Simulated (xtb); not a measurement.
Intended: C$_{2}$H$_{4}$NO, doublet, at a GFN2-xTB geometry, atoms displaced at random by about 0.06 Å a coordinate, GFN2-xTB (xtb 6.7.1).

Here is a job for xtb.
```
$ xtb mol.xyz --gfn 2 --chrg 0 --uhf 1 --ohess --alpb tfh --json

# file mol.xyz
8

O      0.52848937     1.01508489     0.38875696
C      0.09638105     0.09069977    -0.01515727
N      1.01488728    -0.80763747    -0.37938134
C     -1.38896947    -0.31266865    -0.21067702
H     -1.82993388     0.40739551    -0.77294109
H     -1.50148125    -1.35595213    -0.51684929
H     -1.81921312    -0.24519536     0.94991976
H      1.97335716    -0.57093645    -0.26421643
```

It wrote (shortened):

```
   ID    Z sym.   atoms
    1    8 O      1
    2    6 C      2, 4
    3    7 N      3
    4    1 H      5-8

           -------------------------------------------------
          |                Calculation Setup                |
           -------------------------------------------------

########################################################################
[ERROR] Program stopped due to fatal error
-2- Could not setup defaults
-1- solv_model_loadInternalParam: solvent: 'tfh' is not parametrized
########################################################################
```

### Question
What went wrong, and how is it mended?

### Answer
The solvent name is misspelt. The program stops before any SCF cycle: `-1- solv_model_loadInternalParam: solvent: 'tfh' is not parametrized`. Mend: a solvent from the ALPB list, or none as in the mended run.
```diff
-$ xtb mol.xyz --gfn 2 --chrg 0 --uhf 1 --ohess --alpb tfh --json
+$ xtb mol.xyz --gfn 2 --chrg 0 --uhf 1 --ohess --json
```
The mended run converges to -13.22076 Eh.
